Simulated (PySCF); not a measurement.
C$_{3}$H$_{8}$BF, singlet, at a GFN2-xTB geometry; PBE0/6-31G, IEF-PCM(water) in PySCF.

Starting point, a job that works:

Here is a job for PySCF.
```python
from pyscf import gto, scf, dft, solvent

mol = gto.Mole()
mol.atom = '''
    B     0.251604    0.212204    0.442066
    F     0.596834   -0.992816    0.873504
    C     0.711832    1.451006    1.307761
    H     1.797667    1.472801    1.388779
    H     0.339506    1.362457    2.327173
    H     0.385345    2.407055    0.911113
    C    -0.592323    0.334436   -0.895439
    C    -0.893672   -0.991231   -1.598887
    H    -0.071084    0.998318   -1.591383
    H    -1.535925    0.842229   -0.673282
    H    -1.450244   -1.652423   -0.939165
    H     0.030929   -1.492378   -1.875013
    H    -1.480734   -0.828999   -2.500696
'''
mol.basis = '6-31g'
mol.charge = 0
mol.spin = 0
mol.verbose = 4
mol.build()

mf = dft.RKS(mol)
mf.xc = 'pbe0'
mf = mf.PCM()
mf.with_solvent.method = 'IEF-PCM'
mf.with_solvent.eps = 78.3553
mf.kernel()
```

It converges to -243.56789 Eh.

Edit:
```diff
 mf = mf.PCM()
-mf.with_solvent.method = 'IEF-PCM'
+mf.with_solvent.method = 'IEFPCM-SMD'
 mf.with_solvent.eps = 78.3553
```

Question: Predict the outcome of the edited job.

Answer: The model's name is misspelt. The program stops before any SCF cycle: `RuntimeError: Unknown implicit solvent model: IEFPCM-SMD`.

Edit:
```diff
 mf.with_solvent.method = 'IEF-PCM'
-mf.with_solvent.eps = 78.3553
+mf.with_solvent.eps = 'water'
 mf.kernel()
```

Question: What does the program do after this edit?

Answer: Eps was given the solvent's name. The program stops before any SCF cycle: `TypeError: unsupported operand type(s) for -: 'str' and 'float'`.
